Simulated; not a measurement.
He+, configuration 1s1.

Calculated with a radial shooting solver on a logarithmic mesh with Libxc functionals: scalar-relativistic Kohn-Sham, TASK exchange with Perdew-Wang LDA correlation, spin-polarised, spherical densities, finite nucleus; open shells are filled with parallel spins first; meta-GGA in the generalised Kohn-Sham scheme; Gaussian nuclear charge, rms radius 1.6755 fm.

Energy parts (hartree):
part                    energy
total                 -2.02974
kinetic                2.01175
electron-nucleus      -4.01172
Hartree                0.62511
exchange-correlation  -0.65488

Orbitals (lengths in bohr, moments of r in powers of bohr; <r^-3> diverges for s and p1/2; r(90%) holds 90 % of the orbital's charge):
orbital  occ.  eigenvalue (hartree)  <r^-3>  r(90%)
1s up       1              -1.61994       -    1.34

The highest occupied level is 1s up at -44.081 eV. The electron density at the nucleus is 2.597 e/bohr^3 (large components only). The spin density at the nucleus is 2.597 e/bohr^3 (1s 2.597). Spin moment in Bohr magnetons: 1. For comparison, the ionisation energy in NIST's Atomic Spectra Database is 54.418 eV (theoretical). In exact Kohn-Sham theory the highest level is minus the ionisation energy, but local and semilocal functionals leave it too shallow, through self-interaction and a potential that decays too fast; potentials with the right tail come closer. The density falls to 0.001 e/bohr^3 at r = 1.97 bohr.

The calculation behind this took 0.02 s of wall time on one thread (processor not recorded).
